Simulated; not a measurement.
Ionisation of neutral protactinium, [Rn] 5f2 6d1 7s2, to [Rn] 5f2 7s2 as the strength of local exchange is varied. Calculated with a radial shooting solver on a logarithmic mesh with Libxc functionals: scalar-relativistic Kohn-Sham, Slater X-alpha exchange (alpha = 2/3 is LDA exchange), no correlation, spin-polarised, spherical densities, finite nucleus; open shells are filled with parallel spins first (spin-orbit coupling, left out, can overturn this in heavy ions); Fermi nuclear charge, rms radius 5.6995 fm.

\begin{tabular}{lrrrrr}
alpha & E(Pa) (hartree) & exchange (hartree) & IE (eV) & -e of the level emptied (eV) & <r> of it (bohr) \\ \hline
0.575 & -27106.6008 & -378.0387 & 4.206 & 1.466 (6d) & 3.506 \\
0.626 & -27140.4126 & -412.0947 & 4.574 & 1.760 (6d) & 3.408 \\
0.667 & -27167.6259 & -439.5341 & 4.883 & 2.015 (6d) & 3.334 \\
0.7 & -27189.5495 & -461.6589 & 5.139 & 2.230 (6d) & 3.279 \\
0.737 & -27214.1520 & -486.5074 & 5.435 & 2.481 (6d) & 3.220 \\
0.854 & -27292.0978 & -565.3737 & 6.424 & 3.340 (6d) & 3.055 \\
0.857 & -27294.0994 & -567.4018 & 6.450 & 3.363 (6d) & 3.051 \\
0.909 & -27328.8169 & -602.6005 & 6.915 & 3.776 (6d) & 2.986 \\
\end{tabular}

NIST Atomic Spectra Database: 5.9 +/- 0.12 eV (semi-empirical). The Delta-SCF value meets it near alpha = 0.79. Open shells are spherical and high-spin; term and fine-structure splittings are not resolved. Spin-orbit splitting is averaged out at the scalar-relativistic level.

Cost: 16 timed runs behind this needed 0.28 to 0.31 s of wall time each (median 0.29 s), on one thread (processor not recorded).
